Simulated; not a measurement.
The same ligand exchange along the group S, Se, Te.

Program: an electronic-structure code. Geometries: PBE0-D4/def2-TZVP. ΔE: electronic, gas phase. CBS: MP2 limit from def2 TZ/QZ plus the TZ coupled-cluster correction, frozen cores. This one scheme is used for every species. def2 core potentials past Kr. For Se, Te outer-core shells are correlated without core-valence functions, which leaves a few kJ/mol of doubt a bond. Scalar relativity is left out up to krypton. Each species was taken in one conformer, which may not be the lowest.

| reaction | HF/CBS(def2) (eV) | CCSD/CBS(def2) (eV) | CCSD(T)/CBS(def2) (eV) |
| --- | --- | --- | --- |
| `C=N[SiH2]S` + HCl → `C=N[SiH2]Cl` + H₂S | -0.60 | -0.51 | -0.50 |
| `C=N[SiH2][SeH]` + HCl → `C=N[SiH2]Cl` + H₂Se | -0.53 | -0.38 | -0.36 |
| `C=N[SiH2][TeH]` + HCl → `C=N[SiH2]Cl` + H₂Te | -0.60 | -0.41 | -0.38 |

Largest T1 diagnostic: 0.013, for `C=N[SiH2][TeH]`.

Wall times of runs on species here: PBE0-D4/def2-TZVP relaxation (8 runs), 0.6 to 57 s each. They ran on 2 to 4 threads of various AMD EPYC, Arm Neoverse and Intel Xeon processors (where recorded). Some shared hosts; development build.
